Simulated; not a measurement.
Values are calculated unless marked as measured or tabulated.
The gadolinium ion Gd+, configuration [Xe] 4f7 5d1 6s0.5 7s0.5 (fractional occupations, a model configuration). Level of theory: Dirac Kohn-Sham, PBE, spin-unpolarised, spherical densities, finite nucleus; open shells are shared between the two j in proportion to 2j + 1; Fermi nuclear charge, rms radius 5.1569 fm (a radial shooting solver on a logarithmic mesh with Libxc functionals).

Normalised radial functions P(r) = r R(r) (large component), r in bohr:

```
   r/bohr * 5p3/2, o 5d3/2 (the largest magnitude, 0.9, reaches the edge; | marks zero, & curves that meet)
 0.001509                             &
 0.002095                             &
 0.002908                             &
 0.004069                             &
 0.005649                             &
 0.007842                             o*
  0.01089                             o*
  0.01511                             o *
  0.02098                             o   *
  0.02912                             |o   *
  0.04043                             |o    *
  0.05612                             | o   *
  0.07853                             |  *o
    0.109                           * |    o
   0.1513                     *       |     o
   0.2101                     *       |  o
   0.2916                           o |*
   0.4048                     o       |           *
    0.562                     o       |          *
   0.7801                       *     o
    1.083      *                      |          o
    1.515  *                          |                  o
    2.104           *                 |                   o
     2.92                      *      |               o
    4.054                           * |        o
    5.628                             *   o
    7.813                             *o
    10.85                             &
    15.06                             &
     20.9                             &
```

5p3/2: eigenvalue -33.980 eV, 3 radial nodes at r = 0.0967, 0.283, 0.712 bohr, <r> = 1.59 bohr, 90 % of the charge inside 2.32 bohr. 5d3/2: eigenvalue -10.037 eV, 2 radial nodes at r = 0.256, 0.782 bohr, <r> = 2.44 bohr, 90 % of the charge inside 3.82 bohr.

Run time: the calculation behind this took 0.15 s (wall time) on one thread (processor not recorded).
